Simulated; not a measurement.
Coulomb parameter of the 5f shell of the curium ion Cm2+ in the model configuration [Rn] 5f7 7s1, as a second difference U = [E(n + 0.5) + E(n - 0.5) - 2 E(n)] / (0.5)^2 with all orbitals relaxed. "Bare": the charge of the atom changes with n. "Screened": the 7s shell takes up the change at fixed total charge, which measures U(5f,5f) + U(7s,7s) - 2 U(5f,7s). Calculated with a radial shooting solver on a logarithmic mesh with Libxc functionals: Dirac Kohn-Sham, PBE, spin-unpolarised, spherical densities, finite nucleus; open shells are shared between the two j in proportion to 2j + 1; Fermi nuclear charge, rms radius 5.8153 fm.

case              configuration  E - E(n) (eV)
start              [Rn] 5f7 7s1          0.000
bare +0.5        [Rn] 5f7.5 7s1         -9.350
bare -0.5        [Rn] 5f6.5 7s1         12.775
screened +0.5  [Rn] 5f7.5 7s0.5         -2.215
screened -0.5  [Rn] 5f6.5 7s1.5          3.216

U(bare) = 13.700 eV, U(screened by 7s) = 4.004 eV.

Cost: 5 timed runs behind this took 0.16 to 0.17 s of wall time each (median 0.17 s), on one thread (processor not recorded).
